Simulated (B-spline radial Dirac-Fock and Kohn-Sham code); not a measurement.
## Auger decay of the 3s hole in Bk³⁺

System: the Bk³⁺ ion in the configuration [Rn] 5f8, inside a Watson sphere of charge -3 and radius 2.7 Å (a model of the Madelung potential; inside it an electron's potential energy is raised by 16.0 eV).

The computed values come from a radial atomic solver: independent-particle rates on relativistic LDA orbitals of the hole state (multipoles up to L = 3, Coulomb Auger matrix elements, transition energies from Dirac-Fock). Kinetic energies are configuration averages from the vacuum level; the two-hole energies are estimated from single-hole states.

```csv
transition,kinetic energy (eV),width (meV),share (%)
M1-M2O2,31.91,355,1.8
M1-M2O3,111.4,402,2.0
M1-M3N3,247.9,687,3.4
M1-M4N1,369.8,546,2.7
M1-M5N1,595.8,736,3.7
M1-M3N5,598.5,522,2.6
M1-M3N6,986.3,4300,21.5
M1-M3N7,1002.8,5130,25.6
M1-M5N5,1454.0,334,1.7
M1-M5N7,1858.9,374,1.9
```

Coster-Kronig rates are the weakest part of this model and often come out 1.5 to 2.5 times too large. The listed channels hold 67 % of the non-radiative rate. Summed by principal shells, of 20.0 eV in all: MMN 73.6 %, MMO 15.7 %, MNN 6.5 %, MNO 2.0 %, MMP 1.8 %, MNP 0.2 %.
